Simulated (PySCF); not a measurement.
**Po⁺ (polonium, charge +1): UHF calculation**

Configuration: [Xe] 4f14 5d10 6s1 6p4, high-spin 4P determinant (an excited configuration). Computed with PySCF 2.14 in aug-cc-pVTZ-PP with ECP60MDF, with a scalar-relativistic core potential.

| Property | Result |
| --- | --- |
| Total energy | -236.036997 hartree |
| One-electron energy | -403.2296 hartree |
| Hartree (Coulomb) energy | 184.1782 hartree |
| Exchange energy | -16.9856 hartree |
| ⟨S²⟩ | 3.7688 |
| ⟨L²⟩ | 2.023 |
| Sum of ⟨r⟩ | 31.60 bohr |
| Sum of ⟨r²⟩ | 58.36 bohr² |
| Traceless quadrupole moment −½Σ⟨3z² − r²⟩ along its main axis | -3.05 e·bohr² |

```json
{"shell": "5s α", "electrons": "1", "mean orbital energy (eV)": "-207.76", "spread (eV)": "0", "rms radius, mean of both spins (bohr)": "0.875"}
{"shell": "5s β", "electrons": "1", "mean orbital energy (eV)": "-206.83", "spread (eV)": "0", "rms radius, mean of both spins (bohr)": "0.875"}
{"shell": "5p α", "electrons": "3", "mean orbital energy (eV)": "-137.93", "spread (eV)": "0.513", "rms radius, mean of both spins (bohr)": "0.988"}
{"shell": "5p β", "electrons": "3", "mean orbital energy (eV)": "-137.35", "spread (eV)": "0.152", "rms radius, mean of both spins (bohr)": "0.988"}
{"shell": "5d α", "electrons": "5", "mean orbital energy (eV)": "-53.201", "spread (eV)": "0.628", "rms radius, mean of both spins (bohr)": "1.25"}
{"shell": "5d β", "electrons": "5", "mean orbital energy (eV)": "-52.328", "spread (eV)": "0.321", "rms radius, mean of both spins (bohr)": "1.25"}
{"shell": "6s α", "electrons": "1", "mean orbital energy (eV)": "-34.357", "spread (eV)": "0", "rms radius, mean of both spins (bohr)": "2.18"}
{"shell": "6p α", "electrons": "3", "mean orbital energy (eV)": "-18.865", "spread (eV)": "1.349", "rms radius, mean of both spins (bohr)": "2.77"}
{"shell": "6p β", "electrons": "1", "mean orbital energy (eV)": "-14.325", "spread (eV)": "0", "rms radius, mean of both spins (bohr)": "2.77"}
```

Energies and moments cover only the electrons outside the core potential. Spin-orbit coupling is strong in this species (close to jj coupling), so the high-spin LS determinant is a model state, not a physical level.
